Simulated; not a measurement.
`C[SiH2]BBr` + `C[O][GeH2][SH]` → `COBBr` + `C[SiH2][GeH2][SH]`  (redistribution)

Computed with an electronic-structure code on PBE0-D4/def2-TZVP structures; ΔE is electronic, products minus reactants. CCSD(T)/CBS adds triple-zeta CCSD(T) − MP2 to the extrapolated MP2 energy (def2 sets, frozen cores). Functionals use def2-TZVPP. B3LYP here is the variant with VWN-RPA as its local correlation; programs differ in this. For Br, Ge outer-core shells are correlated without core-valence functions, which leaves a few kJ/mol of doubt a bond. Scalar relativity is left out up to krypton. Each species was taken in one conformer, which may not be the lowest.

Q: Is it downhill or uphill in electronic energy at CCSD(T)/CBS, and by how much? (Best estimate.)

A: Computed: Downhill: ΔE = -1.50 eV.

Q: What do these levels give: PBE-D4, PBE0-D4, B3LYP-D4, ωB97M-V, PBE, PBE0, HF/def2-TZVPP, MP2/def2-TZVPP, HF/def2-QZVPP, SCS-MP2/def2-QZVPP, HF/CBS(def2), CCSD/CBS(def2)? (An estimate is asked.)

A: Computed: PBE-D4 -1.56, PBE0-D4 -1.58, B3LYP-D4 -1.56, ωB97M-V -1.56, PBE -1.56, PBE0 -1.58, HF/def2-TZVPP -1.49, MP2/def2-TZVPP -1.51, HF/def2-QZVPP -1.48, SCS-MP2/def2-QZVPP -1.48, HF/CBS(def2) -1.48, CCSD/CBS(def2) -1.51 eV.

Largest T1 diagnostic among the species: 0.012.

Wall times of runs on species here: CCSD(T)/def2-TZVPP single point (4 runs), 3.4 s to 5.3 min each. They ran on 2 to 4 threads of various AMD EPYC, Arm Neoverse and Intel Xeon processors (where recorded), plus one NVIDIA H100 GPU for one of the runs. Some shared hosts and GPUs; development build.
